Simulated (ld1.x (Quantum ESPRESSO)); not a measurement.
# At (Z = 85): TM pseudisation with PBE, fully relativistic reference atom.

The input file (ld1.x (Quantum ESPRESSO) 7.5):

```
&input
   title='At', zed=85., rel=2, dft='PBE', iswitch=3,
   config='[Xe] 4f14 5d10 6s1.5 6p5.5', rel_dist='average',
   nld=5, rlderiv=2.20, eminld=-5.0, emaxld=5.0, deld=0.02
 /
 &inputp
   pseudotype=2, tm=.true., lloc=0,
   nlcc=.true., new_core_ps=.true., rcore=0.90,
   file_pseudopw='At.UPF', file_wfcaegen='ae.wfc', file_wfcncgen='nc.wfc', file_beta='beta', file_chi='chi'
 /
3
6P  2  1   5.50   0.00  2.00  2.00  0.0
5D  3  2  10.00   0.00  1.60  1.60  0.0
6S  1  0   1.50   0.00  1.35  1.35  0.0
 &test
   configts(1)='5d10 6s1.5 6p5.5'
 /
```

Command:

```bash
ld1.x < At.in > At.out
```

The program printed (shortened: banner, matrices, multipoles, cross overlaps and the repeated all-electron block are left out):

```
Program LD1 v.7.5
     --------------------------- All-electron run ----------------------------

     At
     dirac relativistic calculation

     atomic number is 85.00
     dft =PBE   lsd =0 sic =0 latt =0  beta=0.20 tr2=1.0E-14
     Exchange-correlation= PBE
                           (   1   4   3   4   0   0   0)
     mesh =1285 r(mesh) = 100.21809 a.u. xmin = -7.00 dx = 0.01250
     1 Ry =  13.60569312 eV, c = 137.03599908

     n l j   nl                  e(Ry)          e(Ha)          e(eV)
     Spin orbit split results
     1 0 0.5 1S 1( 2.00)     -7038.1667     -3519.0834    -95759.1369
     2 0 0.5 2S 1( 2.00)     -1274.7243      -637.3622    -17343.5083
     2 1 0.5 2P 1( 2.00)     -1225.5952      -612.7976    -16675.0720
     2 1 1.5 2P 1( 4.00)     -1034.4423      -517.2211    -14074.3040
     3 0 0.5 3S 1( 2.00)      -310.9971      -155.4985     -4231.3309
     3 1 0.5 3P 1( 2.00)      -288.8057      -144.4028     -3929.4012
     3 1 1.5 3P 1( 4.00)      -245.7120      -122.8560     -3343.0818
     4 0 0.5 4S 1( 2.00)       -73.2787       -36.6393      -997.0069
     4 1 0.5 4P 1( 2.00)       -63.5513       -31.7756      -864.6594
     4 1 1.5 4P 1( 4.00)       -52.7899       -26.3949      -718.2426
     3 2 1.5 3D 1( 4.00)      -209.7061      -104.8530     -2853.1962
     3 2 2.5 3D 1( 6.00)      -200.6481      -100.3240     -2729.9563
     5 0 0.5 5S 1( 2.00)       -13.7108        -6.8554      -186.5446
     5 1 0.5 5P 1( 2.00)       -10.2398        -5.1199      -139.3198
     5 1 1.5 5P 1( 4.00)        -8.0483        -4.0241      -109.5026
     4 2 1.5 4D 1( 4.00)       -37.0593       -18.5297      -504.2179
     4 2 2.5 4D 1( 6.00)       -35.0534       -17.5267      -476.9260
     4 3 2.5 4F 1( 6.00)       -14.5573        -7.2787      -198.0622
     4 3 3.5 4F 1( 8.00)       -14.0801        -7.0400      -191.5689
     5 2 1.5 5D 1( 4.00)        -3.1211        -1.5606       -42.4651
     5 2 2.5 5D 1( 6.00)        -2.8328        -1.4164       -38.5427
     6 0 0.5 6S 1( 1.50)        -1.4482        -0.7241       -19.7042
     6 1 0.5 6P 1( 1.83)        -0.6775        -0.3388        -9.2180
     6 1 1.5 6P 1( 3.67)        -0.4542        -0.2271        -6.1804
     Averaged results
     1 0     1S 1( 2.00)     -7038.1667     -3519.0834    -95759.1369
     2 0     2S 1( 2.00)     -1274.7243      -637.3622    -17343.5083
     2 1     2P 1( 6.00)     -1098.1599      -549.0800    -14941.2267
     3 0     3S 1( 2.00)      -310.9971      -155.4985     -4231.3309
     3 1     3P 1( 6.00)      -260.0765      -130.0383     -3538.5216
     4 0     4S 1( 2.00)       -73.2787       -36.6393      -997.0069
     4 1     4P 1( 6.00)       -56.3770       -28.1885      -767.0482
     3 2     3D 1(10.00)      -204.2713      -102.1356     -2779.2523
     5 0     5S 1( 2.00)       -13.7108        -6.8554      -186.5446
     5 1     5P 1( 6.00)        -8.7788        -4.3894      -119.4417
     4 2     4D 1(10.00)       -35.8558       -17.9279      -487.8427
     4 3     4F 1(14.00)       -14.2846        -7.1423      -194.3518
     5 2     5D 1(10.00)        -2.9482        -1.4741       -40.1117
     6 0     6S 1( 1.50)        -1.4482        -0.7241       -19.7042
     6 1     6P 1( 5.50)        -0.5287        -0.2643        -7.1929

     final scf error:  3.9E-15 reached in  29 iterations

     Etot =  -45854.835233 Ry,  -22927.417616 Ha, -623886.816384 eV

     Ekin =   54162.924791 Ry,   27081.462396 Ha,  736924.133355 eV
     Encl = -116700.135030 Ry,  -58350.067515 Ha,-1587786.224627 eV
     Eh   =   17513.727065 Ry,    8756.863533 Ha,  238286.395889 eV
     Exc  =    -831.352060 Ry,    -415.676030 Ha,  -11311.121000 eV

     normalization and overlap integrals

     s(1S/1S) =  1.000000  <r> =   0.0153  <r2> =    0.0003  r(max) =   0.0093
     s(2S/2S) =  1.000000  <r> =   0.0636  <r2> =    0.0049  r(max) =   0.0541
     s(2P/2P) =  1.000000  <r> =   0.0520  <r2> =    0.0034  r(max) =   0.0400
     s(2P/2P) =  1.000000  <r> =   0.0613  <r2> =    0.0046  r(max) =   0.0477
     s(3S/3S) =  1.000000  <r> =   0.1652  <r2> =    0.0314  r(max) =   0.1526
     s(3P/3P) =  1.000000  <r> =   0.1559  <r2> =    0.0284  r(max) =   0.1433
     s(3P/3P) =  1.000000  <r> =   0.1728  <r2> =    0.0347  r(max) =   0.1584
     s(4S/4S) =  1.000000  <r> =   0.3630  <r2> =    0.1489  r(max) =   0.3438
     s(4P/4P) =  1.000000  <r> =   0.3632  <r2> =    0.1503  r(max) =   0.3395
     s(4P/4P) =  1.000000  <r> =   0.3983  <r2> =    0.1803  r(max) =   0.3753
     s(3D/3D) =  1.000000  <r> =   0.1498  <r2> =    0.0263  r(max) =   0.1234
     s(3D/3D) =  1.000000  <r> =   0.1549  <r2> =    0.0280  r(max) =   0.1281
     s(5S/5S) =  1.000000  <r> =   0.7893  <r2> =    0.6973  r(max) =   0.7370
     s(5P/5P) =  1.000000  <r> =   0.8348  <r2> =    0.7841  r(max) =   0.7652
     s(5P/5P) =  1.000000  <r> =   0.9203  <r2> =    0.9532  r(max) =   0.8456
     s(4D/4D) =  1.000000  <r> =   0.4000  <r2> =    0.1847  r(max) =   0.3614
     s(4D/4D) =  1.000000  <r> =   0.4110  <r2> =    0.1948  r(max) =   0.3706
     s(4F/4F) =  1.000000  <r> =   0.4149  <r2> =    0.2044  r(max) =   0.3270
     s(4F/4F) =  1.000000  <r> =   0.4208  <r2> =    0.2102  r(max) =   0.3312
     s(5D/5D) =  1.000000  <r> =   1.1012  <r2> =    1.3918  r(max) =   0.9463
     s(5D/5D) =  1.000000  <r> =   1.1381  <r2> =    1.4883  r(max) =   0.9825
     s(6S/6S) =  1.000000  <r> =   1.9494  <r2> =    4.2836  r(max) =   1.7029
     s(6P/6P) =  1.000000  <r> =   2.3549  <r2> =    6.3493  r(max) =   1.9785
     s(6P/6P) =  1.000000  <r> =   2.7262  <r2> =    8.5581  r(max) =   2.2420

     ------------------------ End of All-electron run ------------------------

     --------------------- Generating NC pseudopotential ---------------------

      Generating local pot.: lloc=0, matching radius rcloc =   1.3500

      Computing core charge for nlcc:

       r > 0.90 : true rho core
      Core charge pseudized with two Bessel functions
      Integrated core pseudo-charge :  19.21

     Fully relativistic calculation: |psi|^2

     Wfc 6P LC norm =  0.99989861 SC norm =  0.00010092 missing  0.00000047

     Wfc 6P LC norm =  0.99992559 SC norm =  0.00006676 missing  0.00000765

     Wfc 5D LC norm =  0.99955796 SC norm =  0.00044196 missing  0.00000008

     Wfc 5D LC norm =  0.99958380 SC norm =  0.00041538 missing  0.00000082

      Wfc   6P  rcut= 1.979  Using Troullier-Martins method

      Wfc   6P  rcut= 1.979  Using Troullier-Martins method

      Wfc   5D  rcut= 1.620  Using Troullier-Martins method

      Wfc   5D  rcut= 1.620  Using Troullier-Martins method

     ------------------- End of pseudopotential generation -------------------

     Computing logarithmic derivative in   2.20035
     Computing logarithmic derivative in   2.20035
     Computing the partial wave expansion
       no projector for channel:   0
     R is outside the sphere for l=    1 j= 0.50
     R is outside the sphere for l=    1 j= 1.50
     R is outside the sphere for l=    2 j= 1.50
     R is outside the sphere for l=    2 j= 2.50

     ---------------------- Testing the pseudopotential ----------------------

     At
     dirac relativistic calculation

     atomic number is 85.00   valence charge is 17.00
     dft =PBE   lsd =0 sic =0 latt =0  beta=0.20 tr2=1.0E-14
     mesh =1285 r(mesh) = 100.21809 xmin = -7.00 dx = 0.01250

     n l  j  nl             e AE (Ry)       e PS (Ry)    De AE-PS (Ry)
     3 2 1.5 5D   1( 4.00)       -3.12113       -3.12113        0.00000
     3 2 2.5 5D   1( 6.00)       -2.83284       -2.83285        0.00002
     1 0 0.5 6S   1( 1.50)       -1.44823       -1.44821       -0.00002
     2 1 0.5 6P   1( 1.83)       -0.67751       -0.67750       -0.00001
     2 1 1.5 6P   1( 3.67)       -0.45425       -0.45425        0.00000

     eps = 7.0E-15  iter = 24

     Etot =  -45854.835233 Ry,  -22927.417616 Ha, -623886.816384 eV
     Etotps =  -244.499937 Ry,    -122.249968 Ha,   -3326.591107 eV

     Ekin =      97.364324 Ry,      48.682162 Ha,    1324.709120 eV
     Encl =    -274.850014 Ry,    -137.425007 Ha,   -3739.524946 eV
     Ehrt =     161.196941 Ry,      80.598471 Ha,    2193.196117 eV
     Ecxc =     -79.244754 Ry,     -39.622377 Ha,   -1078.179806 eV
     (Ecc =     -52.403988 Ry,     -26.201994 Ha,    -712.992581 eV)
     Epseu=    -148.966434 Ry,     -74.483217 Ha,   -2026.791592 eV

     ---------------------- End of pseudopotential test ----------------------
```

Generation and configuration tests took about 3.5 s on one core of a shared server CPU.

Transferability test of the new file with ld1.x, input:

```
&input
   title='At', zed=85., rel=2, dft='PBE', iswitch=2,
   config='[Xe] 4f14 5d10 6s1.5 6p5.5', rel_dist='average'
 /
 &test
   file_pseudo='At.UPF', nconf=8,
   configts(1)='5d10 6s1.5 6p5.5',
   configts(2)='5d10 6s2 6p5',
   configts(3)='5d10 6s2 6p4',
   configts(4)='5d10 6s2 6p3',
   configts(5)='5d10 6s2 6p1',
   configts(6)='5d9 6s2 6p6',
   configts(7)='5d10 6s2 6p2',
   configts(8)='5d10 6s2 6p4.5'
 /
```

```bash
ld1.x < At.test.in > At.test.out
```

Pseudopotential blocks of its output, shortened (energy terms left out):

```
     ---------------------- Testing the pseudopotential ----------------------

     n l  j  nl             e AE (Ry)       e PS (Ry)    De AE-PS (Ry)
     3 2 1.5 5D   1( 4.00)       -3.12113       -3.12113        0.00000
     3 2 2.5 5D   1( 6.00)       -2.83284       -2.83285        0.00002
     1 0 0.5 6S   1( 1.50)       -1.44823       -1.44821       -0.00002
     2 1 0.5 6P   1( 1.83)       -0.67751       -0.67750       -0.00001
     2 1 1.5 6P   1( 3.67)       -0.45425       -0.45425        0.00000

     eps = 8.0E-15  iter = 24

     Etot =  -45854.835233 Ry,  -22927.417616 Ha, -623886.816382 eV
     Etotps =  -244.499936 Ry,    -122.249968 Ha,   -3326.591103 eV

     ---------------------- End of pseudopotential test ----------------------

          ---------------------- Testing the pseudopotential ----------------------

     n l  j  nl             e AE (Ry)       e PS (Ry)    De AE-PS (Ry)
     3 2 1.5 5D   1( 4.00)       -3.06488       -3.06189       -0.00300
     3 2 2.5 5D   1( 6.00)       -2.77739       -2.77474       -0.00265
     1 0 0.5 6S   1( 2.00)       -1.41387       -1.41333       -0.00054
     2 1 0.5 6P   1( 1.67)       -0.65065       -0.65099        0.00034
     2 1 1.5 6P   1( 3.33)       -0.43293       -0.43327        0.00034

     eps = 9.1E-15  iter = 23

     Etot =  -45855.292229 Ry,  -22927.646115 Ha, -623893.034136 eV
     Etotps =  -244.956692 Ry,    -122.478346 Ha,   -3332.805578 eV
     dEtot_ae =      -0.456996 Ry
     dEtot_ps =      -0.456755 Ry,   Delta E=      -0.000241 Ry

     ---------------------- End of pseudopotential test ----------------------

          ---------------------- Testing the pseudopotential ----------------------

     n l  j  nl             e AE (Ry)       e PS (Ry)    De AE-PS (Ry)
     3 2 1.5 5D   1( 4.00)       -3.72538       -3.71752       -0.00786  !
     3 2 2.5 5D   1( 6.00)       -3.43718       -3.43003       -0.00715  !
     1 0 0.5 6S   1( 2.00)       -2.03790       -2.03630       -0.00161
     2 1 0.5 6P   1( 1.33)       -1.24349       -1.24364        0.00015
     2 1 1.5 6P   1( 2.67)       -0.99662       -0.99693        0.00030

     eps = 7.4E-15  iter = 15

     Etot =  -45854.505951 Ry,  -22927.252975 Ha, -623882.336273 eV
     Etotps =  -244.170092 Ry,    -122.085046 Ha,   -3322.103339 eV
     dEtot_ae =       0.329282 Ry
     dEtot_ps =       0.329845 Ry,   Delta E=      -0.000563 Ry

     ---------------------- End of pseudopotential test ----------------------

          ---------------------- Testing the pseudopotential ----------------------

     n l  j  nl             e AE (Ry)       e PS (Ry)    De AE-PS (Ry)
     3 2 1.5 5D   1( 4.00)       -4.46878       -4.45332       -0.01546  !
     3 2 2.5 5D   1( 6.00)       -4.17936       -4.16518       -0.01418  !
     1 0 0.5 6S   1( 2.00)       -2.72775       -2.72445       -0.00329
     2 1 0.5 6P   1( 1.00)       -1.89823       -1.89793       -0.00031
     2 1 1.5 6P   1( 2.00)       -1.62058       -1.62075        0.00018

     eps = 8.4E-15  iter = 14

     Etot =  -45853.114288 Ry,  -22926.557144 Ha, -623863.401732 eV
     Etotps =  -242.778289 Ry,    -121.389145 Ha,   -3303.166900 eV
     dEtot_ae =       1.720945 Ry
     dEtot_ps =       1.721647 Ry,   Delta E=      -0.000702 Ry

     ---------------------- End of pseudopotential test ----------------------

          ---------------------- Testing the pseudopotential ----------------------

     n l  j  nl             e AE (Ry)       e PS (Ry)    De AE-PS (Ry)
     3 2 1.5 5D   1( 4.00)       -6.14381       -6.10537       -0.03844  !
     3 2 2.5 5D   1( 6.00)       -5.85028       -5.81485       -0.03543  !
     1 0 0.5 6S   1( 2.00)       -4.24732       -4.23932       -0.00800  !
     2 1 0.5 6P   1( 0.33)       -3.34173       -3.33996       -0.00177
     2 1 1.5 6P   1( 0.67)       -2.99874       -2.99920        0.00046

     eps = 2.9E-15  iter = 14

     Etot =  -45848.313585 Ry,  -22924.156792 Ha, -623798.084844 eV
     Etotps =  -237.977978 Ry,    -118.988989 Ha,   -3237.855335 eV
     dEtot_ae =       6.521648 Ry
     dEtot_ps =       6.521959 Ry,   Delta E=      -0.000311 Ry

     ---------------------- End of pseudopotential test ----------------------

          ---------------------- Testing the pseudopotential ----------------------

     n l  j  nl             e AE (Ry)       e PS (Ry)    De AE-PS (Ry)
     3 2 1.5 5D   1( 3.60)       -3.40454       -3.42067        0.01613  !
     3 2 2.5 5D   1( 5.40)       -3.10613       -3.12144        0.01531  !
     1 0 0.5 6S   1( 2.00)       -1.55133       -1.55565        0.00432
     2 1 0.5 6P   1( 2.00)       -0.74327       -0.73950       -0.00377
     2 1 1.5 6P   1( 4.00)       -0.49663       -0.49305       -0.00358

     eps = 2.5E-15  iter = 17

     Etot =  -45852.775274 Ry,  -22926.387637 Ha, -623858.789213 eV
     Etotps =  -242.431172 Ry,    -121.215586 Ha,   -3298.444128 eV
     dEtot_ae =       2.059959 Ry
     dEtot_ps =       2.068765 Ry,   Delta E=      -0.008806 Ry

     ---------------------- End of pseudopotential test ----------------------

          ---------------------- Testing the pseudopotential ----------------------

     n l  j  nl             e AE (Ry)       e PS (Ry)    De AE-PS (Ry)
     3 2 1.5 5D   1( 4.00)       -5.27830       -5.25261       -0.02569  !
     3 2 2.5 5D   1( 6.00)       -4.98712       -4.96348       -0.02364  !
     1 0 0.5 6S   1( 2.00)       -3.46742       -3.46193       -0.00549  !
     2 1 0.5 6P   1( 0.67)       -2.60053       -2.59956       -0.00097
     2 1 1.5 6P   1( 1.33)       -2.29075       -2.29089        0.00014

     eps = 7.9E-15  iter = 14

     Etot =  -45851.064193 Ry,  -22925.532097 Ha, -623835.508774 eV
     Etotps =  -240.728301 Ry,    -120.364151 Ha,   -3275.275392 eV
     dEtot_ae =       3.771040 Ry
     dEtot_ps =       3.771635 Ry,   Delta E=      -0.000596 Ry

     ---------------------- End of pseudopotential test ----------------------

          ---------------------- Testing the pseudopotential ----------------------

     n l  j  nl             e AE (Ry)       e PS (Ry)    De AE-PS (Ry)
     3 2 1.5 5D   1( 4.00)       -3.38326       -3.37818       -0.00508  !
     3 2 2.5 5D   1( 6.00)       -3.09547       -3.09089       -0.00457
     1 0 0.5 6S   1( 2.00)       -1.71621       -1.71522       -0.00099
     2 1 0.5 6P   1( 1.50)       -0.93804       -0.93832        0.00028
     2 1 1.5 6P   1( 3.00)       -0.70599       -0.70633        0.00034

     eps = 7.3E-15  iter = 17

     Etot =  -45854.970842 Ry,  -22927.485421 Ha, -623888.661441 eV
     Etotps =  -244.635126 Ry,    -122.317563 Ha,   -3328.430456 eV
     dEtot_ae =      -0.135609 Ry
     dEtot_ps =      -0.135190 Ry,   Delta E=      -0.000419 Ry

     ---------------------- End of pseudopotential test ----------------------
```
